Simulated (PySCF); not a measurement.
cyclobutene (C₄H₆), singlet, geometry from GFN2-xTB. Base run: CCSD(T)/cc-pVDZ in PySCF.

Input for PySCF:
```python
from pyscf import gto, scf, cc

mol = gto.M(
    atom='''
C     0.00522404   -0.65803470    0.81160491
C     0.00258559    0.67078963    0.80110802
C    -0.00181609   -0.78077129   -0.68679068
C    -0.00489486    0.76981077   -0.69903932
H     0.01043100   -1.40624811    1.58354624
H     0.00479724    1.43111936    1.56113280
H    -0.89062366   -1.24422161   -1.11243761
H     0.88461218   -1.24076490   -1.12106160
H     0.87971347    1.22640274   -1.14055069
H    -0.89552237    1.22294603   -1.13192670
''',
    basis='cc-pvdz',
    verbose=4,
    max_memory=1800,
)

mf = scf.RHF(mol)
mf.kernel()

mycc = cc.CCSD(mf, frozen=4)
mycc.kernel()
et = mycc.ccsd_t()
print('E(CCSD(T)) = %.10f' % (mycc.e_tot + et))
```

Task: The base was run again with changes. Order these runs by total energy, lowest first: method = cisd | method = ccsd | method = mp2.

Result: method = ccsd (ΔE vs base (kcal/mol) 13.00), method = mp2 (ΔE vs base (kcal/mol) 39.95), method = cisd (ΔE vs base (kcal/mol) 65.4)
